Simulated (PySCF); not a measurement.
Someone meant to run CASSCF(2,4)/STO-3G (PySCF) on C3H10O2Si (SMILES CO[Si](C)(C)O), singlet, at a GFN2-xTB geometry.

Input for PySCF:
```python
from pyscf import gto, scf, mcscf
import numpy

mol = gto.M(
    atom='''
C     2.097242   -0.113721    1.063999
O     0.788090   -0.565261    0.861301
Si   -0.315557    0.000213   -0.186645
C    -0.967349    1.733047    0.277402
C    -1.693908   -1.297158   -0.139022
O     0.432722    0.081110   -1.646735
H     2.095597    0.860639    1.558767
H     2.605372   -0.839909    1.699386
H     2.626575   -0.026358    0.113948
H    -1.306530    1.763255    1.307968
H    -1.805118    2.032705   -0.345493
H    -0.194096    2.489388    0.166239
H    -2.070630   -1.439667    0.866823
H    -2.529774   -0.996285   -0.762532
H    -1.342124   -2.258832   -0.497362
H    -0.043874    0.352280   -2.425511
''',
    basis='sto-3g',
    charge=0,
    spin=0,
    verbose=4,
)

mf = scf.RHF(mol)
mf.kernel()
mc = mcscf.CASSCF(mf, 2, 4)
mc.fix_spin_(ss=0.0)
mc.kernel()
occ = numpy.linalg.eigvalsh(mc.fcisolver.make_rdm1(mc.ci, mc.ncas, mc.nelecas))[::-1]
ss = mc.fcisolver.spin_square(mc.ci, mc.ncas, mc.nelecas)[0]
print('natural occupations', occ.round(4), ' <S^2>', round(ss, 4))
```

Output, abridged:

```
PySCF version 2.14.0

[INPUT] verbose = 4
[INPUT] num. atoms = 16
[INPUT] num. electrons = 58
[INPUT] charge = 0
[INPUT] spin (= nelec alpha-beta = 2S) = 0
[INPUT] symmetry False subgroup None
[INPUT] Mole.unit = angstrom
[INPUT] Symbol           X                Y                Z      unit          X                Y                Z       unit  Magmom
[...]
nuclear repulsion = 334.939750009912
number of shells = 30
number of NR pGTOs = 132
number of NR cGTOs = 44
basis = sto-3g
ecp = {}

******** <class 'pyscf.scf.hf.RHF'> ********
method = RHF
initial guess = minao
damping factor = 0
level_shift factor = 0
DIIS = <class 'pyscf.scf.diis.CDIIS'>
diis_start_cycle = 1
diis_space = 8
diis_damp = 0
SCF conv_tol = 1e-09
SCF conv_tol_grad = None
SCF max_cycles = 50
direct_scf = True
direct_scf_tol = 1e-13
Set gradient conv threshold to 3.16228e-05
Initial guess from minao.
init E= -552.031883920959
[...]
cycle= 1 E= -551.267993406545  delta_E= 0.764  |g|= 0.593  |ddm|= 4.57
[...]
cycle= 2 E= -551.393066984326  delta_E= -0.125  |g|= 0.146  |ddm|= 1.02
[...]
cycle= 3 E= -551.400118528319  delta_E= -0.00705  |g|= 0.0288  |ddm|= 0.229
[...]
cycle= 4 E= -551.400561454012  delta_E= -0.000443  |g|= 0.00562  |ddm|= 0.0632
[...]
cycle= 5 E= -551.400579208029  delta_E= -1.78e-05  |g|= 0.00124  |ddm|= 0.0138
[...]
cycle= 6 E= -551.400580210397  delta_E= -1e-06  |g|= 0.000243  |ddm|= 0.00337
[...]
cycle= 7 E= -551.400580255142  delta_E= -4.47e-08  |g|= 5.45e-05  |ddm|= 0.000775
[...]
cycle= 8 E= -551.40058025727  delta_E= -2.13e-09  |g|= 1.55e-05  |ddm|= 0.000161
[...]
cycle= 9 E= -551.400580257437  delta_E= -1.67e-10  |g|= 3.33e-06  |ddm|= 4.61e-05
[...]
Extra cycle  E= -551.400580257442  delta_E= -5e-12  |g|= 1.35e-06  |ddm|= 6.82e-06
converged SCF energy = -551.400580257442

******** <class 'pyscf.mcscf.mc1step.CASSCF'> ********
CAS (2e+2e, 2o), ncore = 27, nvir = 15
max_cycle_macro = 50
max_cycle_micro = 4
conv_tol = 1e-07
conv_tol_grad = None
orbital rotation max_stepsize = 0.02
orbital rotation threshold for CI restart = 0.01
augmented hessian ah_max_cycle = 30
augmented hessian ah_conv_tol = 1e-12
augmented hessian ah_linear dependence = 1e-14
augmented hessian ah_level shift = 1e-08
augmented hessian ah_start_tol = 2.5
augmented hessian ah_start_cycle = 3
augmented hessian ah_grad_trust_region = 3
kf_trust_region = 3
kf_interval = 4
ci_response_space = 4
ci_grad_trust_region = 3
with_dep4 0
natorb = False
canonicalization = True
sorting_mo_energy = False
ao2mo_level = 2
internal_rotation = False
******** <class 'pyscf.fci.addons.SpinPenaltyFCISolver'> ********
max. cycles = 50
conv_tol = 1e-08
davidson only = True
linear dependence = 1e-12
level shift = 0.001
max iter space = 12
nroots = 1
pspace_size = 400
spin = None
CASCI E = -551.400580257441  S^2 = 0.0000000
Set conv_tol_grad to 0.000316228
macro iter   1 (  1 JK    1 micro), CASSCF E = -551.400580257441  dE =  0.00000000e+00  S^2 = 0.0000000
               |grad[o]|=1.35e-06  |grad[c]|=5.33e-15  |ddm|=    0  |maxRot[o]|=    0
1-step CASSCF converged in   1 macro (  1 JK   1 micro) steps
CASSCF canonicalization
Density matrix diagonal elements [2. 2.]
CASSCF energy = -551.400580257441
CASCI E = -551.400580257441  E(CI) = -3.40289770975187  S^2 = 0.0000000
natural occupations [2. 2.]  <S^2> 0.0
```

Task: Diagnose this run.

Result: The numbers of orbitals and electrons are swapped; PySCF takes orbitals first. The run ends without an error, but with the wrong result: -551.40058 Eh against -551.41426 Eh for the correct input (8.59 kcal/mol). Mend: CASSCF(mf, 4, 2).
```diff
 mf.kernel()
-mc = mcscf.CASSCF(mf, 2, 4)
+mc = mcscf.CASSCF(mf, 4, 2)
 mc.fix_spin_(ss=0.0)
```
